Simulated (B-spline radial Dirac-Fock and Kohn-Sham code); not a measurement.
# X-ray emission lines of Lr⁴³⁺

System: lawrencium as Lr⁴³⁺, configuration [Kr] 4d10 4f14.

Method: ΔSCF Dirac-Fock with Breit, self-energy and vacuum polarisation, finite nucleus, configuration average. Computed with a radial B-spline solver. A line energy is the difference of two single-hole energies; the list is a selection of electric-dipole transitions between resolved j subshells. No correlation.

```tsv
line	energy (eV)	wavelength (Å)
Kβ2' (K-N3)	151603.0	0.081782
Kβ2'' (K-N2)	151138.7	0.082033
Kβ1 (K-M3)	147174.4	0.084243
Kβ3 (K-M2)	145552.5	0.085182
Kα1 (K-L3)	130634.4	0.094909
Kα2 (K-L2)	123881.0	0.10008
Lγ3 (L1-N3)	28704.4	0.43193
Lγ2 (L1-N2)	28240.1	0.43904
Lγ1 (L2-N4)	28048.3	0.44204
Lγ5 (L2-N1)	27047.7	0.45839
Lβ3 (L1-M3)	24275.9	0.51073
Lβ1 (L2-M4)	23974.8	0.51714
Lβ4 (L1-M2)	22653.9	0.54730
Lβ2 (L3-N5)	21377.6	0.57997
Lβ15 (L3-N4)	21294.8	0.58223
Lη (L2-M1)	21223.2	0.58419
Lβ6 (L3-N1)	20294.3	0.61093
Lα1 (L3-M5)	17523.1	0.70755
Lα2 (L3-M4)	17221.3	0.71995
Lℓ (L3-M1)	14469.8	0.85685
```
